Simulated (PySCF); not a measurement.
Species: C13H12Se.
SMILES with atom numbers: `[CH3:1][c:2]1[cH:3][cH:4][c:5]([Se:6][c:7]2[cH:8][cH:9][cH:10][cH:11][cH:12]2)[cH:13][cH:14]1`

Cartesian coordinates in Å at the PBE0-D3(BJ)/def2-SVP level; atoms count from 1:
```xyz
26
C13H12Se angstrom
C     -3.5544    1.3172    1.0063
C     -2.3436    0.5767    0.5190
C     -1.4335    0.0173    1.4287
C     -0.3177   -0.6871    0.9939
C     -0.0687   -0.8292   -0.3764
Se     1.4254   -1.8340   -1.0142
C      2.8327   -0.9270   -0.0921
C      2.7787    0.4422    0.1891
C      3.8494    1.0606    0.8299
C      4.9861    0.3299    1.1768
C      5.0419   -1.0322    0.8865
C      3.9670   -1.6638    0.2633
C     -0.9583   -0.2697   -1.2938
C     -2.0874    0.4162   -0.8449
H     -4.1216    1.7557    0.1736
H     -4.2327    0.6474    1.5592
H     -3.2753    2.1315    1.6933
H     -1.6110    0.1267    2.5026
H      0.3706   -1.1274    1.7188
H      1.8969    1.0225   -0.0912
H      3.7972    2.1296    1.0513
H      5.8249    0.8211    1.6750
H      5.9244   -1.6161    1.1598
H      4.0048   -2.7375    0.0622
H     -0.7625   -0.3612   -2.3647
H     -2.7767    0.8479   -1.5758
```

NICS = −σ at a ghost point: NICS(0) at the centroid of the ring atoms, NICS(1) 1 Å to either side along the normal of their mean plane, zz for the tensor component along that normal. Level: GIAO PBE0/pcSseg-1 (PySCF, non-relativistic, gas phase) on the PBE0-D3(BJ)/def2-SVP geometry, one conformer. Spin–orbit coupling is left out although an atom past zinc is present.

Ring bond lengths (Å), with Mayer bond orders in brackets: C2–C3 1.403 (1.37), C3–C4 1.389 (1.47), C4–C5 1.400 (1.34), C5–C13 1.395 (1.38), C13–C14 1.395 (1.43), C14–C2 1.397 (1.42); C7–C8 1.399 (1.36), C8–C9 1.393 (1.45), C9–C10 1.395 (1.42), C10–C11 1.394 (1.43), C11–C12 1.394 (1.44), C12–C7 1.399 (1.36).

**Question.** Give the NICS values of each ring in ppm.

**Answer.** 
```json
{"ring": "C2–C3–C4–C5–C13–C14", "type": "6-membered carbocycle; formal bonds all aromatic", "NICS(0)": "-7.8", "NICS(1), two faces": "-10.4 / -10.2", "NICS(1)zz, two faces": "-26.1 / -25.8", "rms pucker (Å)": "0.01", "centre to ring atoms, mean (Å)": "1.40"}
{"ring": "C7–C8–C9–C10–C11–C12", "type": "6-membered carbocycle; formal bonds all aromatic", "NICS(0)": "-7.9", "NICS(1), two faces": "-10.5 / -10.6", "NICS(1)zz, two faces": "-26.3 / -26.2", "rms pucker (Å)": "0.00", "centre to ring atoms, mean (Å)": "1.40"}
```

**Question.** What can be read from them?

**Answer.** 
- C2–C3–C4–C5–C13–C14: mean NICS(1)zz -25.9 ppm, shielded. For a flat ring without four-coordinate atoms the NICS criterion counts such a value as aromatic.
- C7–C8–C9–C10–C11–C12: mean NICS(1)zz -26.3 ppm, shielded, aromatic by this magnetic criterion (flat ring, no four-coordinate atom).

**Question.** What does the geometric index give? HOMA = 1 − mean of α(R − Ropt)² over the ring bonds, with Krygowski's 1993 parameters (CC: Ropt 1.388 Å, α 257.7 Å⁻²).

**Answer.** 
- C2–C3–C4–C5–C13–C14: HOMA 0.98 = 1 − EN − GEO, with mean bond length 1.397 Å, EN = α(Ropt − mean)² = 0.019 and GEO = α × variance = 0.005. The geometric and the magnetic index point the same way.
- C7–C8–C9–C10–C11–C12: HOMA 0.98 = 1 − EN − GEO, with mean bond length 1.395 Å, EN = α(Ropt − mean)² = 0.014 and GEO = α × variance = 0.001. The geometric and the magnetic index point the same way.

**Question.** What are the shieldings of the ring atoms and their hydrogens in the same run (means over atoms taken as equivalent)?

**Answer.** 
```json
{"atoms": "C2", "environment": "substituted aromatic carbon", "σ isotropic (ppm)": "41.1"}
{"atoms": "C3 (×2)", "environment": "aromatic CH carbon", "σ isotropic (ppm)": "49.0"}
{"atoms": "C4 (×2)", "environment": "aromatic CH carbon", "σ isotropic (ppm)": "42.6"}
{"atoms": "C5", "environment": "substituted aromatic carbon", "σ isotropic (ppm)": "42.6"}
{"atoms": "C7", "environment": "substituted aromatic carbon", "σ isotropic (ppm)": "33.7"}
{"atoms": "C8 (×2)", "environment": "aromatic CH carbon", "σ isotropic (ppm)": "48.4"}
{"atoms": "C9 (×2)", "environment": "aromatic CH carbon", "σ isotropic (ppm)": "50.3"}
{"atoms": "C10", "environment": "aromatic CH carbon", "σ isotropic (ppm)": "53.4"}
{"atoms": "H18 (×2)", "environment": "aromatic hydrogen", "σ isotropic (ppm)": "23.98"}
{"atoms": "H19 (×2)", "environment": "aromatic hydrogen", "σ isotropic (ppm)": "23.62"}
{"atoms": "H20 (×2)", "environment": "aromatic hydrogen", "σ isotropic (ppm)": "23.97"}
{"atoms": "H21 (×2)", "environment": "aromatic hydrogen", "σ isotropic (ppm)": "23.99"}
{"atoms": "H22", "environment": "aromatic hydrogen", "σ isotropic (ppm)": "24.09"}
```

**Question.** How do the values depend on the level or the medium?

**Answer.** 
| level | NICS(0), C2–C3–C4–C5–C13–C14 | mean NICS(1)zz, C2–C3–C4–C5–C13–C14 | NICS(0), C7–C8–C9–C10–C11–C12 | mean NICS(1)zz, C7–C8–C9–C10–C11–C12 |
| --- | --- | --- | --- | --- |
| PBE0/pcSseg-1, gas | -7.8 | -25.9 | -7.9 | -26.3 |
| mPW1PW91/pcSseg-1, gas | -7.9 | -26.0 | -7.9 | -26.3 |

The geometry is the same throughout.

Wall-clock times with 26 atoms in the input: mPW1PW91/pcSseg-1 NMR shielding, 58 s; PBE0/pcSseg-1 NMR shielding, 59 s. They ran on 2 threads of Intel Xeon 6975P-C. The times give a sense of scale, and aren't a controlled comparison. The machines were shared, so the times are rough.
